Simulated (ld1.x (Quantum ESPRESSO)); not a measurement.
How hard is this hydrogen PAW potential?

ld1.x (Quantum ESPRESSO) 7.5 input, shortened:

```
&input
   title='H', zed=1., rel=0, dft='BLYP', iswitch=3,
   config='1s0.5'
 /
 &inputp
   pseudotype=3, lpaw=.true., tm=.true., lloc=-1, rcloc=0.60,
   nlcc=.false.,
   which_augfun='BESSEL', rmatch_augfun=0.40
 /
2
1S  1  0   0.50   0.00  0.55  0.75  0.0
1S  1  0   0.00   0.35  0.55  0.75  0.0
 &test
   configts(1)='1s0.5'
 /
```

The pseudo-atom Hamiltonian at the reference potential is diagonalised in spherical Bessel functions j_l(qr) that vanish at 20 bohr, with q² up to the cutoff. All-electron valence levels (Ry): 1s -0.9383.

Task: How do the lowest levels (Ry) of each channel move with the cutoff, and are there ghosts?

Result:

| cutoff (Ry) | s #1 | p #1 | p #2 | d #1 | f #1 | Σ f·Δε (mRy) |
| --- | --- | --- | --- | --- | --- | --- |
| 8 | -0.8553 | -0.1321 | -0.0137 | -0.0130 | 0.0425 | 41.5 |
| 15 | -0.9006 | -0.1324 | -0.0139 | -0.0130 | 0.0425 | 18.9 |
| 21 | -0.9192 | -0.1325 | -0.0139 | -0.0130 | 0.0425 | 9.6 |
| 35 | -0.9324 | -0.1325 | -0.0139 | -0.0130 | 0.0425 | 2.9 |
| 45 | -0.9357 | -0.1325 | -0.0139 | -0.0130 | 0.0425 | 1.3 |
| 60 | -0.9376 | -0.1325 | -0.0139 | -0.0130 | 0.0425 | 0.3 |
| 400 | -0.9383 | -0.1325 | -0.0139 | -0.0130 | 0.0425 | 0.0 |

Result: no extra level below or beside the all-electron valence levels (s, p, d, f tested); 10 mRy is reached at 21 Ry and 1 mRy at 50 Ry.

Timing: the run behind this took 0.38 s (wall time) on one thread (processor not recorded).
